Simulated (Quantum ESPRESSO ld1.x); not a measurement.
ld1.x (Quantum ESPRESSO 7.5) input

```
 &input
    atom='Fm',
    iswitch=1,
    rel=2,
    dft='PBESOL',
    config='[Ar] 3d7',
    rel_dist='average',
    verbosity='high',
    lsmall=.true.,
    prefix='ld1',
    max_out_wfc=37,
    file_charge='ld1.rho',
 /
```

Command: `OMP_NUM_THREADS=1 ld1.x < ld1.in > ld1.out`

Output (excerpt):

```
     Program LD1 v.7.5 starts

     --------------------------- All-electron run ----------------------------

     dirac relativistic calculation

     atomic number is100.00
     dft =PBESOL   lsd =0 sic =0 latt =0  beta=0.20 tr2=1.0E-14
     Exchange-correlation= PBESOL
                           (   1   4  10   8   0   0   0)
     mesh =2153 r(mesh) = 100.56757 a.u. xmin = -8.00 dx = 0.00800
     1 Ry =  13.60569312 eV, c = 137.03599908

     n l j   nl                  e(Ry)          e(Ha)          e(eV)
     Spin orbit split results
     1 0 0.5 1S 1( 2.00)  -10904.073726755   -5452.036863378-148357.4809167
     2 0 0.5 2S 1( 2.00)   -2438.740208833   -1219.370104416 -33180.7508881
     2 1 0.5 2P 1( 2.00)   -2373.620556528   -1186.810278264 -32294.7528825
     2 1 1.5 2P 1( 4.00)   -1939.638193044    -969.819096522 -26390.1220242
     3 0 0.5 3S 1( 2.00)    -907.853520404    -453.926760202 -12351.9763993
     3 1 0.5 3P 1( 2.00)    -880.765389874    -440.382694937 -11983.4236080
     3 1 1.5 3P 1( 4.00)    -770.729872855    -385.364936428 -10486.3141308
     3 2 1.5 3D 1( 2.80)    -733.484456213    -366.742228106  -9979.5644217
     3 2 2.5 3D 1( 4.20)    -711.593990949    -355.796995475  -9681.7294690
     Averaged results
     1 0     1S 1( 2.00)  -10904.073726755   -5452.036863378-148357.4809167
     2 0     2S 1( 2.00)   -2438.740208833   -1219.370104416 -33180.7508881
     2 1     2P 1( 6.00)   -2084.298980872   -1042.149490436 -28358.3323103
     3 0     3S 1( 2.00)    -907.853520404    -453.926760202 -12351.9763993
     3 1     3P 1( 6.00)    -807.408378528    -403.704189264 -10985.3506232
     3 2     3D 1( 7.00)    -720.350177055    -360.175088527  -9800.8634501

     final scf error:  5.6E-15 reached in  19 iterations

     Etot =  -57695.080073 Ry,  -28847.540037 Ha, -784981.554185 eV

     Ekin =   77660.059669 Ry,   38830.029835 Ha, 1056618.939774 eV
     Encl = -141701.459954 Ry,  -70850.729977 Ha,-1927946.579220 eV
     Eh   =    7006.473679 Ry,    3503.236840 Ha,   95327.930756 eV
     Exc  =    -660.153468 Ry,    -330.076734 Ha,   -8981.845495 eV
```

Run on one thread of a shared host, so times are rough (Intel(R) Xeon(R) Processor @ 2.60GHz): 0.56 s of CPU time, 0.6 s wall, 19 iterations on 2153 mesh points.
